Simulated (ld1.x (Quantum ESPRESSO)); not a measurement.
**Scattering properties, PAW potential for selenium (Se)**

```json
{"Element": "selenium", "Generator": "ld1.x (Quantum ESPRESSO) 7.5", "Type": "PAW", "Functional": "BLYP", "Relativity": "scalar-relativistic", "Frozen core": "[Ar]", "Valence charge": "16", "Reference configuration": "3d10 4s1.5 4p4.5", "Partial waves": "4s (bound): rcut 1.50, rcutus 1.70 bohr; 4s channel at 0.85 Ry: rcut 1.50, rcutus 1.70 bohr; 4p (bound): rcut 1.80, rcutus 2.25 bohr; 4p channel at 4.05 Ry: rcut 1.80, rcutus 2.25 bohr; 3d (bound): rcut 0.90, rcutus 1.25 bohr; 3d channel at -3 Ry: rcut 0.90, rcutus 1.25 bohr", "Local potential": "all-electron potential smoothed inside 1.40 bohr (lloc = -2)", "Core correction": "Bessel-smoothed model core, default radius (core density twice the valence density)", "Augmentation charge": "BESSEL, radius 0.85 bohr"}
```

The phase is arctan(r·u′/u) with u = r·R(r), unwrapped; energies in Ry, scanned from -6 to 5 Ry. A pole is an energy at which the radial function vanishes at the test radius. The pseudo phase is shifted by a multiple of π to meet the all-electron one at the reference energy, and phase errors are pseudo minus all-electron; the curves can meet again beyond the range given. Levels narrower than the energy grid can be missing from the lists of poles.

```tsv
channel	radius (bohr)	reference energy (Ry)	poles, all-electron	poles, pseudo	unbroken range about the reference energy with phases within 0.05 rad	phase error 1 Ry above the reference energy (rad)
s	2.44	-1.29	-0.50	-0.50	the whole range	+0.000
p	2.44	-0.49	0.80	0.79	the whole range	-0.001
d	2.44	-3.95	-3.94, 3.05	-3.94, 3.07	the whole range	+0.000
```

Phases in the d channel:

```tsv
E (Ry)	all-electron	pseudo
-6.00	1.404	1.404
-5.48	1.396	1.396
-4.96	1.386	1.386
-4.44	1.373	1.373
-3.92	-1.703	-1.703
-3.40	-1.784	-1.784
-2.88	-1.804	-1.804
-2.36	-1.827	-1.827
-1.84	-1.859	-1.859
-1.32	-1.902	-1.902
-0.80	-1.970	-1.970
-0.28	-2.091	-2.091
0.24	-2.364	-2.364
0.76	-3.139	-3.135
1.28	-4.087	-4.083
1.80	-4.446	-4.443
2.32	-4.598	-4.596
2.84	-4.686	-4.683
3.36	-4.748	-4.745
3.88	-4.803	-4.799
4.40	-4.860	-4.853
4.92	-4.931	-4.920
```

The run behind this took 1.3 s of wall time on one thread (processor not recorded).
